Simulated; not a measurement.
Nd IV, 57 electrons, occupied as [Xe] 4f2 5f1 (not the ground configuration). All-electron calculation, Dirac Kohn-Sham, BLYP, spin-unpolarised, spherical densities, point nucleus; open shells fill j = l - 1/2 first. Program: a radial shooting solver on a logarithmic mesh with Libxc functionals.

Spin-orbit splittings of the eigenvalues, e(l+1/2) - e(l-1/2), with zeta = 2 splitting/(2l+1) and mean radii in bohr:

| shell | occ. | splitting (eV) | zeta (eV) | <r> j=l-1/2 | <r> j=l+1/2 |
|---|---|---|---|---|---|
| 2p | 6 | 520.2 | 346.8 | 0.08422 | 0.09063 |
| 3p | 6 | 103.8 | 69.19 | 0.2557 | 0.2681 |
| 3d | 10 | 22.42 | 8.969 | 0.2395 | 0.2434 |
| 4p | 6 | 22.84 | 15.23 | 0.6204 | 0.6480 |
| 4d | 10 | 4.090 | 1.636 | 0.6925 | 0.7021 |
| 4f | 2 | 0.5135 | 0.1467 | 0.9004 | 0.9076 |
| 5p | 6 | 3.749 | 2.499 | 1.540 | 1.610 |
| 5f | 1 | 0.02375 | 0.006785 | 4.122 | 4.134 |

Cost: the run behind this took 0.15 s of wall time on one thread (processor not recorded).
